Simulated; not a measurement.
Reactions of `BC(O)=CC`.

Program: an electronic-structure code. Geometries: PBE0-D4/def2-TZVP. ΔE: electronic, gas phase. CCSD(T)/CBS adds triple-zeta CCSD(T) − MP2 to the extrapolated MP2 energy (def2 sets, frozen cores). This one scheme is used for every species. Double bonds are as drawn, so ΔE can hold a change between cis and trans. Functionals use def2-TZVPP. Elements past krypton have def2 core potentials. For Br, Ga, In, Se outer-core shells are correlated without core-valence functions, which leaves a few kJ/mol of doubt a bond. Scalar relativity is left out up to krypton. One conformer a species, not always the lowest.

```json
{"reaction": "`B/C(O)=C/C` + `[OH][In]([OH])[Br]` → `C[O][In]([OH])[Br]` + `BC(=C)O`", "PBE0-D4 (kcal/mol)": "19.8", "B2PLYP (kcal/mol)": "18.6", "HF/CBS(def2) (kcal/mol)": "16.2", "PBE-D4 (kcal/mol)": "19.5", "CCSD(T)/CBS(def2) (kcal/mol)": "18.9"}
{"reaction": "`B/C(O)=C/C` + `CNBN` → `BNBNC` + `C/C=C/O`", "PBE0-D4 (kcal/mol)": "-18.5", "B2PLYP (kcal/mol)": "-19.3", "HF/CBS(def2) (kcal/mol)": "-19.9", "PBE-D4 (kcal/mol)": "-18.0", "CCSD(T)/CBS(def2) (kcal/mol)": "-19.7"}
{"reaction": "`B/C(O)=C/C` + `C/N=C/[SeH]` → `BC/N=C/[SeH]` + `C/C=C/O`", "PBE0-D4 (kcal/mol)": "9.5", "B2PLYP (kcal/mol)": "9.6", "HF/CBS(def2) (kcal/mol)": "7.6", "PBE-D4 (kcal/mol)": "10.4", "CCSD(T)/CBS(def2) (kcal/mol)": "9.3"}
{"reaction": "`B/C(O)=C/C` + `OC1=C(F)C1` → `COC1=C(F)C1` + `BC(=C)O`", "PBE0-D4 (kcal/mol)": "15.8", "B2PLYP (kcal/mol)": "14.0", "HF/CBS(def2) (kcal/mol)": "11.8", "PBE-D4 (kcal/mol)": "15.5", "CCSD(T)/CBS(def2) (kcal/mol)": "14.6"}
{"reaction": "`B/C(O)=C/C` + `N[SiH2][SiH3]` → `BN[SiH2][SiH3]` + `C/C=C/O`", "PBE0-D4 (kcal/mol)": "-23.6", "B2PLYP (kcal/mol)": "-24.5", "HF/CBS(def2) (kcal/mol)": "-25.5", "PBE-D4 (kcal/mol)": "-23.0", "CCSD(T)/CBS(def2) (kcal/mol)": "-24.2"}
{"reaction": "`B/C(O)=C/C` + `[CH3][Al]([CH3])[NH2]` → `B[NH][Al]([CH3])[CH3]` + `C/C=C/O`", "PBE0-D4 (kcal/mol)": "-21.9", "B2PLYP (kcal/mol)": "-22.4", "HF/CBS(def2) (kcal/mol)": "-23.9", "PBE-D4 (kcal/mol)": "-20.8", "CCSD(T)/CBS(def2) (kcal/mol)": "-22.1"}
{"reaction": "`B/C(O)=C/C` + `C[SiH2][GaH2]` → `[BH2][GaH][SiH2]C` + `C/C=C/O`", "PBE0-D4 (kcal/mol)": "11.6", "B2PLYP (kcal/mol)": "12.2", "HF/CBS(def2) (kcal/mol)": "12.1", "PBE-D4 (kcal/mol)": "11.7", "CCSD(T)/CBS(def2) (kcal/mol)": "10.7"}
{"reaction": "`B/C(O)=C/C` + `C=CS` → `BSC=C` + `C/C=C/O`", "PBE0-D4 (kcal/mol)": "-16.7", "B2PLYP (kcal/mol)": "-16.6", "HF/CBS(def2) (kcal/mol)": "-15.9", "PBE-D4 (kcal/mol)": "-16.4", "CCSD(T)/CBS(def2) (kcal/mol)": "-16.7"}
{"reaction": "`B/C(O)=C/C` + HCl → `C/C=C(\\O)Cl` + BH₃", "PBE0-D4 (kcal/mol)": "23.8", "B2PLYP (kcal/mol)": "23.4", "HF/CBS(def2) (kcal/mol)": "21.8", "PBE-D4 (kcal/mol)": "24.3", "CCSD(T)/CBS(def2) (kcal/mol)": "23.4"}
```

Largest T1 diagnostic: 0.015, for `C[O][In]([OH])[Br]`.

Wall times of runs on species here (2 to 14 atoms): PBE-D4/def2-TZVPP single point (22 runs), 0.25 to 13 s each on 2 to 4 threads; PBE0-D4/def2-TZVPP single point (22 runs), 0.2 to 15 s each on 2 to 4 threads; PBE0-D4/def2-TZVP relaxation (22 runs), 0.65 s to 2.5 min each on 2 to 4 threads, plus one NVIDIA H100 GPU for 2 of the runs; CCSD(T)/def2-TZVPP single point (22 runs), 0.25 s to 4.5 min each on 2 to 4 threads, plus one NVIDIA H100 GPU for 3 of the runs; PBE0-D4/def2-TZVP vibrational analysis (13 runs), 1.5 s to 6.5 min each on 2 to 4 threads. They ran on various AMD EPYC, Arm Neoverse and Intel Xeon processors (where recorded). Some hosts and some GPUs were shared, and the program was a development build.
